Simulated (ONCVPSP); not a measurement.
## PBE ONCV dataset for Pu, scalar-relativistic all-electron reference.

* Element: Pu
* Generator: ONCVPSP 4.0.1
* Type: optimised norm-conserving Vanderbilt (ONCV)
* Functional: PBE
* Relativity: scalar-relativistic
* Frozen core: [Xe] 4f14 5d10
* Valence charge: 16
* Reference configuration: 5f6 6s2 6p6 7s1.5 (charge +0.5)
* Partial waves: 6s+7s: rc 2.30 bohr, ncon 3, nbas 7, qcut 5.6 1/bohr, 2 projectors; 6p: rc 2.00 bohr, ncon 4, nbas 8, qcut 4.5 1/bohr, 2 projectors, debl 3.1 Ha; d scattering state at 0.37 Ha: rc 2.45 bohr, ncon 4, nbas 7, qcut 4 1/bohr, 2 projectors, debl 3.8 Ha; 5f: rc 1.35 bohr, ncon 3, nbas 8, qcut 12.7 1/bohr, 2 projectors, debl 2.1 Ha
* Local potential: polynomial inside 1.20 bohr (lpopt 5, dvloc0 0 Ha)
* Core correction: none

In the d channel the program set the typed energies aside and used 0.050, 3.850 Ha.

All-electron outer shells of the reference configuration (PBE, scalar-relativistic, ld1.x):

```json
{"shell": "6s", "level (eV)": "-51.98", "outermost node (bohr)": "0.75", "outermost maximum (bohr)": "1.29"}
{"shell": "6p", "level (eV)": "-25.35", "outermost node (bohr)": "0.85", "outermost maximum (bohr)": "1.56"}
{"shell": "7s", "level (eV)": "-6.30", "outermost node (bohr)": "1.69", "outermost maximum (bohr)": "3.38"}
{"shell": "5f", "level (eV)": "-4.90", "outermost node (bohr)": "0.42", "outermost maximum (bohr)": "0.99"}
```

Q: Does the generator finish with these settings?

A: Yes, a potential is produced and its reference levels are reproduced.

Q: Estimate the cutoffs (Ha) at which the residual kinetic energy of the hardest occupied pseudo-wave falls to 1 and 0.1 mHa per electron.

A: 57 Ha and 65 Ha.

Q: What does a ghost test show?

A: Ghosts flagged at negative energy: s at -173.0 eV; GHOST(+) flagged for p at 26.7 eV, d at 124.4 eV. A true bound ghost makes a file unfit for plane-wave use.

Q: Which valence shell sets the plane-wave cutoff?

A: 5f: 57 Ha for 1 mHa per electron, against 13 Ha for 6p.

Q: Tests: 5f6 6s2 6p6 7s2; 5f6 6s2 6p6 7s1; 5f6 6s2 6p6 7s0; 5f5 6s2 6p6 7s2. Which has the largest error in its energy relative to the reference configuration, and how large is it?

A: 5f5 6s2 6p6 7s2, with +53 meV (all-electron minus pseudo) on +4.63 eV.

The ONCVPSP run behind this took 7.2 s of wall time on one thread (processor not recorded).
